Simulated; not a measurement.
The numbers below are computed, except where a source is named.
Q: Code: a radial shooting solver on a logarithmic mesh with Libxc functionals. Model: non-relativistic Kohn-Sham, LDA (Slater exchange, Perdew-Wang correlation), spin-polarised, spherical densities, point nucleus; open shells are filled with parallel spins first (spin-orbit coupling, left out, can overturn this in heavy ions). Response by self-consistent Sternheimer equations with the Hartree and adiabatic LDA kernel. For heavy and open-shell atoms this level of theory can miss by tens of per cent. Estimate the static dipole polarisabilities of Pb4+ ([Xe] 4f14 5d10) and Bi5+ ([Xe] 4f14 5d10) and the C6 coefficients of the three pairs.

A: alpha = 3.510 and 2.677 bohr^3; C6 = 18.16 (Pb4+-Pb4+), 15.08 (Pb4+-Bi5+), 12.58 (Bi5+-Bi5+) hartree bohr^6.

Time and hardware: of two timed runs behind this, the shorter needed 3.5 s of wall time and the longer 3.6 s, on one thread (processor not recorded).
